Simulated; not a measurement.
Calculated with an electronic-structure code (gas phase, PBE0-D4/def2-TZVP geometries, no zero-point term in ΔE). CCSD(T)/CBS adds triple-zeta CCSD(T) − MP2 to the extrapolated MP2 energy (def2 sets, frozen cores). This one scheme is used for every species. DFT in def2-TZVPP. B3LYP here is the variant with VWN-RPA as its local correlation; programs differ in this. HSE06 is defined as in plane-wave codes. For Ga outer-core shells are correlated without core-valence functions, which leaves a few kJ/mol of doubt a bond. Scalar relativity is left out up to krypton. Each species was taken in one conformer, which may not be the lowest.

`N#C[O][GaH2]` + `BO` → `B[O][GaH2]` + `N#CO`  (ligand exchange at a Ga–O bond)

`N#C[O][GaH2]`:

Cartesian coordinates in Å:
```
N -0.331 -0.158 -2.581
C -0.517 -0.309 -1.449
O -0.743 -0.489 -0.211
Ga 0.325 0.188 1.134
H 1.531 1.002 0.607
H -0.264 -0.235 2.499
```

`BO`:

```xyz
5

B     0.173   -0.361    0.129
O    -0.403    0.849    0.267
H     0.455   -0.942    1.136
H     0.385   -0.818   -0.962
H    -0.610    1.273   -0.570
```

`B[O][GaH2]`:

Cartesian coordinates in Å:
```
B -1.210 0.465 0.734
O -0.415 0.006 -0.230
Ga 1.214 -0.481 -0.782
H -0.767 0.727 1.828
H -2.382 0.617 0.499
H 2.035 0.661 -1.445
H 1.525 -1.995 -0.604
```

`N#CO`:

```xyz
4

N    -0.142   -1.042    1.227
C     0.068   -0.254    0.413
O     0.361    0.649   -0.462
H    -0.287    0.647   -1.179
```

| level | ΔE (kJ/mol) | difference from CCSD(T)/CBS |
| --- | --- | --- |
| LDA (SPW92) | 41.4 | -2.5 |
| PBE-D4 | 44.4 | 0.5 |
| revPBE-D4 | 45.3 | 1.4 |
| r2SCAN-D4 | 44.8 | 0.9 |
| B97M-V | 42.8 | -1.1 |
| PBE0-D4 | 44.4 | 0.5 |
| B3LYP-D4 | 44.4 | 0.5 |
| r2SCANh-D4 | 44.8 | 0.9 |
| HSE06-D4 | 44.4 | 0.5 |
| BHLYP-D4 | 44.3 | 0.4 |
| CAM-B3LYP-D4 | 43.1 | -0.8 |
| ωB97X-V | 43.5 | -0.4 |
| ωB97M-V | 43.3 | -0.6 |
| B2PLYP | 43.9 | 0.0 |
| PBE-QIDH | 44.1 | 0.2 |
| PBE | 44.1 | 0.2 |
| revPBE | 44.5 | 0.6 |
| BLYP | 43.9 | 0.0 |
| r2SCAN | 44.8 | 0.9 |
| PBE0 | 44.2 | 0.3 |
| r2SCANh | 44.7 | 0.8 |
| r2SCAN0 | 44.6 | 0.7 |
| HSE06 | 44.2 | 0.3 |
| BHLYP | 44.1 | 0.2 |
| CAM-B3LYP | 42.9 | -1.0 |
| LC-ωPBE | 42.2 | -1.7 |
| RPA@PBE/def2-TZVPP | 42.1 | -1.8 |
| HF/def2-SVP | 40.9 | -3.0 |
| CCSD/def2-SVP | 39.4 | -4.5 |
| CCSD(T)/def2-SVP | 39.9 | -4.0 |
| HF/def2-TZVPP | 43.4 | -0.5 |
| MP2/def2-TZVPP | 44.3 | 0.4 |
| CCSD/def2-TZVPP | 42.0 | -1.9 |
| CCSD(T)/def2-TZVPP | 42.5 | -1.4 |
| HF/def2-QZVPP | 43.6 | -0.3 |
| MP2/def2-QZVPP | 45.1 | 1.2 |
| SCS-MP2/def2-QZVPP | 43.9 | 0.0 |
| HF/CBS(def2) | 43.6 | -0.3 |
| MP2/CBS(def2) | 45.7 | 1.8 |
| CCSD/CBS(def2) | 43.4 | -0.5 |
| CCSD(T)/CBS | 43.9 | 0 |

(1) What do rigid-rotor, harmonic-oscillator terms from PBE0-D4/def2-TZVP frequencies (298.15 K, 1 bar) make of the CCSD(T)/CBS value? (Estimate.)

Largest T1 diagnostic among the species: 0.016.

Answers

(1) The program gave: ΔZPE = -4.7 kJ/mol, ΔH = +41.0 kJ/mol, ΔS = 16 J/(mol·K), ΔG = +36.4 kJ/mol.

At CCSD(T), def2-SVP lies −4.0 kJ/mol from the extrapolated value and def2-TZVPP −1.4 kJ/mol. Leaving LDA and LC-ωPBE aside and taking each functional with its dispersion term where it has one, the values spread over 2.5 kJ/mol, from B97M-V to revPBE-D4.

CCSD(T)/CBS has its own doubt, a few kJ/mol and more with outer-core shells, so smaller differences from it don't rank the levels.

Wall-clock times of runs on species here (4 to 7 atoms): HSE06-D4/def2-TZVPP single point, 0.86 s; PBE-D4/def2-TZVPP single point (4 runs), 0.75 to 3.4 s each; PBE0-D4/def2-TZVPP single point (4 runs), 0.65 to 3.7 s each; B97M-V/def2-TZVPP single point (4 runs), 2.5 to 13 s each; MP2/def2-QZVPP single point (2 runs), 12 to 24 s each; PBE0-D4/def2-TZVP vibrational analysis (4 runs), 13 s to 1.9 min each. They ran on 2 threads of various AMD EPYC and Arm Neoverse processors (where recorded). Some hosts were shared, and the program was a development build.
